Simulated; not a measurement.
Si6H3⁺. Total charge 1; singlet. Geometry relaxed at PBE0-D4/def2-SVP.

```xyz
9

Si    1.109   -1.248   -1.050
Si   -0.353    0.839   -1.251
Si    1.093    0.610    0.536
Si   -1.482   -1.230   -1.071
Si   -1.568    0.980    0.815
Si   -0.386   -1.099    1.018
H    -0.302   -2.064    2.138
H    -0.236    1.793   -2.377
H     2.125    1.419    1.242
```

The structure comes from a short search, and lower isomers may exist.

Q: Estimate the harmonic wavenumbers at RKS PBE0-D4/def2-SVP (unscaled). Is this a minimum?

A: 74, 114, 203, 284, 316, 347, 366, 388, 410, 424, 430, 465, 491, 499, 510, 559, 628, 656, 2252, 2301, 2305 cm⁻¹. Yes, no mode is imaginary beyond noise. Zero-point energy 83.9 kJ/mol. Hardware: 4 threads of Arm Neoverse V2 on a shared host. Wall time 73 s.
